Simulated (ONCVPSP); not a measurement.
## Rb: ONCV pseudisation with PBE, fully relativistic reference atom.

```json
{
  "Element": "rubidium",
  "Generator": "ONCVPSP 4.0.1",
  "Type": "optimised norm-conserving Vanderbilt (ONCV)",
  "Functional": "PBE",
  "Relativity": "fully relativistic",
  "Frozen core": "[Ar] 3d10",
  "Valence charge": "9",
  "Reference configuration": "4s2 4p6 (charge +1)",
  "Partial waves": "4s: rc 2.40 bohr, ncon 4, nbas 8, qcut 4.6 1/bohr, 1 projector; 4p: rc 2.70 bohr, ncon 3, nbas 6, qcut 4 1/bohr, 3 projectors, debl 3 Ha; d scattering state at 0.04 Ha: rc 2.40 bohr, ncon 3, nbas 6, qcut 3.9 1/bohr, 3 projectors, debl 2 Ha",
  "Local potential": "polynomial inside 2.30 bohr (lpopt 5, dvloc0 0 Ha)",
  "Core correction": "Teter function, fcfact 4.75, rcfact 1.65"
}
```

Open shells are filled in proportion to 2j + 1.

In the d channel the program set the typed energies aside and used 0.050, 2.050, 4.050 Ha (j = l + 1/2; the other j can differ).

All-electron outer shells of the reference configuration (PBE, scalar-relativistic, ld1.x):

| shell | level (eV) | outermost node (bohr) | outermost maximum (bohr) |
| --- | --- | --- | --- |
| 4p | -21.65 | 0.64 | 1.42 |

Calculated quality:

```json
{
  "Cutoffs needed": "6.7 Ha and 8.7 Ha (the cutoffs (Ha) at which the residual kinetic energy of the hardest occupied pseudo-wave falls to 1 and 0.1 mHa per electron) The cutoffs count occupied waves only; projector 3 of the d channel, the hardest unoccupied one, needs 18 Ha at the loose tolerance.",
  "Ghost test": "no bound ghost flagged; GHOST(+) flagged for p1/2 at 191.6 eV",
  "Largest excitation error": "-71 meV (all-electron minus pseudo) for 4s2 4p6 5s1, out of 4 test configurations",
  "rms error of d²Exc/dni dnj": "10.30 mHa without and 1.40 mHa with the model core"
}
```

Generation and tests took about 8.4 s on one core of a shared server CPU.
